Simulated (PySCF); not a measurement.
Isomers of C2H8F3NSi2, mass 159.015 u with the commonest isotopes. Theory: B3LYP/def2-SVPD in PySCF (dipole) on a GFN2-xTB geometry, gas phase. One conformer each, none proved a minimum here; rigid rotors.

**Question.** Order these by radius of gyration √(Σ m r²/M), smallest first.
A. `[CH3:1][N:2]([SiH3:3])[CH2:4][Si:5]([F:6])([F:7])[F:8]` with C1–N2–C4–Si5 63°
B. `[F:1][C:2]([F:3])([F:4])[SiH2:5][CH2:6][NH:7][SiH3:8]` with C2–Si5–C6–N7 64°, Si5–C6–N7–Si8 88°
C. `[NH2:1][Si@@H:2]([CH2:3][SiH3:4])[C:5]([F:6])([F:7])[F:8]` with H–N1–Si2–C3 -155° and 59°, N1–Si2–C3–Si4 167°
D. `[CH3:1][Si@H:2]([SiH2:3][NH2:4])[C:5]([F:6])([F:7])[F:8]` with C1–Si2–Si3–N4 66°, Si2–Si3–N4–H -169° and 53°
E. `[CH3:1][NH:2][SiH2:3][SiH2:4][C:5]([F:6])([F:7])[F:8]` with C1–N2–Si3–Si4 57°, N2–Si3–Si4–C5 180°
F. `[NH2:1][SiH2:2][SiH2:3][CH2:4][C:5]([F:6])([F:7])[F:8]` with H–N1–Si2–Si3 50° and -171°, N1–Si2–Si3–C4 63°, Si2–Si3–C4–C5 72°

**Answer.** C (2.122 Å), A (2.154 Å), D (2.211 Å), F (2.259 Å), B (2.324 Å), E (2.381 Å).

**Question.** Order these by rotational constant B, largest first.
A. `[CH3:1][NH:2][SiH2:3][SiH2:4][C:5]([F:6])([F:7])[F:8]` with C1–N2–Si3–Si4 57°, N2–Si3–Si4–C5 180°
B. `[NH2:1][SiH2:2][CH2:3][SiH2:4][C:5]([F:6])([F:7])[F:8]` with H–N1–Si2–C3 62° and -164°, N1–Si2–C3–Si4 -50°, Si2–C3–Si4–C5 -49°
C. `[NH2:1][SiH2:2][SiH2:3][CH2:4][C:5]([F:6])([F:7])[F:8]` with H–N1–Si2–Si3 50° and -171°, N1–Si2–Si3–C4 63°, Si2–Si3–C4–C5 72°
D. `[NH2:1][Si@@H:2]([CH2:3][SiH3:4])[C:5]([F:6])([F:7])[F:8]` with H–N1–Si2–C3 -155° and 59°, N1–Si2–C3–Si4 167°
E. `[F:1][C:2]([F:3])([F:4])[SiH2:5][CH2:6][NH:7][SiH3:8]` with C2–Si5–C6–N7 64°, Si5–C6–N7–Si8 88°
F. `[CH3:1][SiH2:2][NH:3][SiH2:4][C:5]([F:6])([F:7])[F:8]` with C1–Si2–N3–Si4 -173°, Si2–N3–Si4–C5 8°
G. `[CH3:1][N:2]([SiH3:3])[SiH2:4][C:5]([F:6])([F:7])[F:8]` with C1–N2–Si4–C5 -177°
H. `[CH3:1][N:2]([SiH3:3])[CH2:4][Si:5]([F:6])([F:7])[F:8]` with C1–N2–C4–Si5 63°

**Answer.** D (1021 MHz), G (953.8 MHz), B (875.0 MHz), H (840.2 MHz), F (774.9 MHz), C (741.5 MHz), E (681.6 MHz), A (638.4 MHz).

**Question.** Order these by rotational constant A, largest first.
A. `[CH3:1][NH:2][SiH2:3][SiH2:4][C:5]([F:6])([F:7])[F:8]` with C1–N2–Si3–Si4 57°, N2–Si3–Si4–C5 180°
B. `[NH2:1][SiH2:2][SiH2:3][CH2:4][C:5]([F:6])([F:7])[F:8]` with H–N1–Si2–Si3 50° and -171°, N1–Si2–Si3–C4 63°, Si2–Si3–C4–C5 72°
C. `[CH3:1][N:2]([SiH3:3])[SiH2:4][C:5]([F:6])([F:7])[F:8]` with C1–N2–Si4–C5 -177°
D. `[CH3:1][N:2]([SiH3:3])[CH2:4][Si:5]([F:6])([F:7])[F:8]` with C1–N2–C4–Si5 63°
E. `[F:1][C:2]([F:3])([F:4])[SiH2:5][CH2:6][NH:7][SiH3:8]` with C2–Si5–C6–N7 64°, Si5–C6–N7–Si8 88°
F. `[NH2:1][SiH2:2][CH2:3][SiH2:4][C:5]([F:6])([F:7])[F:8]` with H–N1–Si2–C3 62° and -164°, N1–Si2–C3–Si4 -50°, Si2–C3–Si4–C5 -49°
G. `[NH2:1][Si@@H:2]([CH2:3][SiH3:4])[C:5]([F:6])([F:7])[F:8]` with H–N1–Si2–C3 -155° and 59°, N1–Si2–C3–Si4 167°

**Answer.** A (3016 MHz), E (2605 MHz), B (2437 MHz), D (2364 MHz), C (2230 MHz), F (2151 MHz), G (1799 MHz).

```csv
SMILES,point group,Ia (u·Å²),Ib (u·Å²),Ic (u·Å²),κ,μa (D),μb (D),μc (D)
N[Si@@H](C[SiH3])C(F)(F)F,C1,280.98,494.98,655.78,-0.51,1.08,3.38,0.35
N[SiH2]C[SiH2]C(F)(F)F,C1,234.96,577.56,629.25,-0.89,1.91,1.24,0.66
CN([SiH3])C[Si](F)(F)F,C1,213.76,601.52,660.38,-0.91,2.28,0.79,1.28
CN([SiH3])[SiH2]C(F)(F)F,C1,226.64,529.85,653.07,-0.75,2.89,1.34,0.10
C[Si@H]([SiH2]N)C(F)(F)F,C1,233.21,606.72,714.17,-0.83,3.69,1.27,0.76
CN[SiH2][SiH2]C(F)(F)F,C1,167.57,791.62,843.24,-0.97,4.17,0.56,0.08
N[SiH2][SiH2]CC(F)(F)F,C1,207.41,681.58,734.24,-0.94,2.82,0.59,1.80
FC(F)(F)[SiH2]CN[SiH3],C1,194.03,741.49,781.44,-0.96,1.54,1.64,0.16
C[SiH2]N[SiH2]C(F)(F)F,C1,190.38,652.15,736.93,-0.91,2.83,2.28,0.01
```

Time and hardware: 9 timed runs behind this (TDDFT B3LYP/def2-SVPD; inputs of 16 atoms) took 90 s to 1.9 min of wall time each (median 98 s), on one thread of Arm Neoverse N1. The hosts were shared with other jobs, which can slow a run.
